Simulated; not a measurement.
Reaction (substitution at a C–B bond): `NCBO` + `OCO` → `NCOCO` + `BO`

Isolated molecules relaxed with PBE0-D4/def2-TZVP; ΔE leaves out vibrations. CCSD(T)/CBS is the MP2 limit (def2-TZVPP, def2-QZVPP) plus CCSD(T) − MP2 in def2-TZVPP, frozen cores. This one scheme is used for every species. DFT in def2-TZVPP. B3LYP here is the variant with VWN-RPA as its local correlation; programs differ in this. One conformer a species, not always the lowest.

```csv
level,ΔE (kcal/mol),difference from CCSD(T)/CBS
PBE-D4,20.2,0.7
r2SCAN-D4,19.6,0.1
PBE0-D4,20.0,0.5
B3LYP-D4,18.4,-1.1
ωB97X-V,18.2,-1.3
ωB97M-V,19.3,-0.2
B2PLYP,18.7,-0.8
PBE,20.3,0.8
r2SCAN,19.7,0.2
PBE0,20.2,0.7
B3LYP,18.5,-1.0
HF/def2-TZVPP,15.0,-4.5
MP2/def2-TZVPP,19.6,0.1
SCS-MP2/def2-TZVPP,18.1,-1.4
CCSD/def2-TZVPP,18.6,-0.9
CCSD(T)/def2-TZVPP,18.8,-0.7
HF/def2-QZVPP,14.9,-4.6
MP2/def2-QZVPP,20.0,0.5
SCS-MP2/def2-QZVPP,18.6,-0.9
HF/CBS(def2),14.9,-4.6
MP2/CBS(def2),20.3,0.8
CCSD/CBS(def2),19.3,-0.2
CCSD(T)/CBS,19.5,0
```

Largest T1 diagnostic among the species: 0.014.

In def2-TZVPP, CCSD(T) changes the Hartree–Fock value by +3.8 kcal/mol (the triples alone add +0.2 kcal/mol) and MP2 changes it by +4.6 kcal/mol.

CCSD(T)/CBS has its own doubt, a few kJ/mol and more with outer-core shells, so smaller differences from it don't rank the levels.

Wall-clock times of runs on species here (5 to 12 atoms): PBE-D4/def2-TZVPP single point (4 runs), 0.75 to 2.3 s each on 2 to 4 threads; MP2/def2-QZVPP single point, 24 s on 4 threads. They ran on AMD EPYC 7R13 or Arm Neoverse V2 (where recorded). Some hosts were shared, so the times are rough. The program was a development build.
